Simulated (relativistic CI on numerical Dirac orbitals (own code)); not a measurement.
## Slater and spin-orbit integrals, Ds LXXV

These numbers are calculated, not measured: Dirac-Coulomb-Breit CI, KLI orbitals optimised for each configuration, QED by a radiative potential, unscaled Slater integrals (own radial code, finite nucleus).

Slater integrals F^k, G^k are unscaled and averaged over j, outside the closed core [Ar] 3d10; ζ comes from projecting the Hamiltonian with its Breit term on Σ l·s of the shell.

- 4s2.4p5.4d: ζ(4p) = 4.4926e+06, F^2(4p,4d) = 417150, G^1(4p,4d) = 507040, G^3(4p,4d) = 325400, ζ(4d) = 486850 cm⁻¹; <r>(4p) = 0.234, <r^2>(4p) = 0.06259, <r>(4d) = 0.2355, <r^2>(4d) = 0.06367 (bohr units).
- 4s2.4p5.4f: ζ(4p) = 4.4856e+06, F^2(4p,4f) = 431930, G^2(4p,4f) = 319900, G^4(4p,4f) = 240220, ζ(4f) = 110290 cm⁻¹; <r>(4p) = 0.2341, <r^2>(4p) = 0.06264, <r>(4f) = 0.2139, <r^2>(4f) = 0.05137 (bohr units).
- 4s.4p6.4d: G^2(4s,4d) = 418140, ζ(4d) = 488190 cm⁻¹; <r>(4s) = 0.2189, <r^2>(4s) = 0.05429, <r>(4d) = 0.2355, <r^2>(4d) = 0.06366 (bohr units).

Averages of the first 10 configurations, taken without configuration mixing, which lowers the lowest level and can move excited configurations by several eV; other configurations of the list can lie among them:

| Configuration | Parity | States | Average energy above the lowest level (eV) |
| --- | --- | --- | --- |
| 4s2.4p6 | even | 1 | 0.2 |
| 4s2.4p5.4d | odd | 60 | 668.5 |
| 4s2.4p5.4f | even | 84 | 1098.2 |
| 4s.4p6.4d | even | 20 | 1459.7 |
| 4s.4p6.4f | odd | 28 | 1889.4 |
| 4s2.4p5.5s | odd | 12 | 2147.4 |
| 4p6.4d2 | even | 45 | 2927.8 |
| 4p5.4d3 | odd | 720 | 3591.2 |
| 4p5.4d2.4f | even | 3780 | 4012.6 |
| 4p5.4d2.5s | odd | 540 | 5073.5 |

Timing: the calculation behind this took 1.3 s of wall time on one thread of Arm Neoverse V1. The host was shared with other jobs, which can slow a run.
